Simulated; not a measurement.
Relaxations of different proposals for one formula. [Al(Me)(OH)]+, drawn as [CH3][Al+][OH]. Multiplicity 1 throughout.

Atoms are numbered as in this geometry, which each start damages in one way:

```xyz
7

Al     0.0515    -0.5855     0.3475
C     -0.1697     1.0388    -0.7337
H     -0.9257     1.6734    -0.2508
H     -0.4879     0.7862    -1.7532
H      0.7901     1.5677    -0.7632
O      0.2520    -1.8744     1.2900
H      0.4897    -2.6062     1.8635
```
Charge +1, spin multiplicity 1.

Calculation: PBE-D3(BJ)/def2-TZVP, restricted as run.

```
                                          start               first stationary point                                                                           final structure  point group  ΔE (kcal/mol)
-  --------------------------------------------  -----------------------------------  ----------------------------------------------------------------------------------------  -----------  -------------
A  every atom displaced at random, sigma 0.20 A                    very flat minimum                                                                                same bonds           Cs            0.0
B  every atom displaced at random, sigma 0.10 A                    very flat minimum                                                                                same bonds           Cs            0.0
C                 bond C2-H5 stretched by 1.4 A           saddle of unresolved order                                same bonds; against G: another conformation or arrangement          C3v            0.0
D             positions of Al1 and C2 exchanged                              minimum  lost Al–O, C–H, C–H; formed Al–H, Al–H, C–O (bonds: 1 Al–C, 2 Al–H, 1 C–H, 1 C–O, 1 H–O)           Cs           76.6
E              positions of C2 and O6 exchanged  minimum of the loosely bound pieces                     complex of CH2Al + H2O (closest contact H···O 1.9 Å, total charge +1)           C1          158.6
F                 bond O6-H7 stretched by 1.4 A                    very flat minimum                                                                                same bonds           Cs            0.0
G                all coordinates scaled by 0.88                 not proven a minimum                                                                                same bonds           Cs            0.0
```

ΔE is the electronic energy of the final structure above the lowest one found. Bonds are judged by distance (1.2 times the sum of covalent radii, 1.32 for bridging hydrogen, 1.5 where pieces are held stiffly; atoms across a flat four-ring of two O, N, S or halogen bridges, and doubly bridged s-block atoms, are not joined). An optimiser finds the nearest stationary point, so a lower structure may exist.
E: Which piece holds the charge is not read from the run.
E: Distances between the pieces and their soft modes are only loosely converged.
